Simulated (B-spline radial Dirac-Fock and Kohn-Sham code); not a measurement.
Relativistic shifts of the levels of Es²⁵⁺

System: Es²⁵⁺, configuration [Xe] 4f14 5d6.

Both columns are ΔSCF binding energies of the configuration average from a radial atomic solver: non-relativistic Hartree-Fock with a point nucleus, and Dirac-Fock with a finite nucleus and the Coulomb interaction alone, averaged over the two j levels with weights 2j+1.

```tsv
shell	Hartree-Fock (eV)	Dirac-Fock (eV)	shift (eV)	shift (%)
1s	118290.4	140015.0	+21724.59	+18.37
2s	21510.2	27596.8	+6086.62	+28.30
2p	20855.8	22972.7	+2116.90	+10.15
3s	6089.4	7679.8	+1590.44	+26.12
3p	5765.8	6382.3	+616.53	+10.69
3d	5167.6	5140.1	-27.42	-0.53
4s	2087.3	2540.7	+453.39	+21.72
4p	1932.5	2104.3	+171.80	+8.89
4d	1644.9	1636.7	-8.14	-0.49
4f	1244.3	1195.6	-48.68	-3.91
5s	907.9	1042.6	+134.67	+14.83
5p	837.0	886.5	+49.52	+5.92
5d	714.8	712.4	-2.42	-0.34
```

Relativity binds 1s, 2s, 2p, 3s, 3p, 4s, 4p, 5s, 5p more strongly, among those listed most of all 2s in relative terms, and 3d, 4d, 4f, 5d more weakly, because the contracted s and p shells screen the nucleus better.

Values without a named source are computed, but for edge energies of neutral atoms, which are taken from tables.
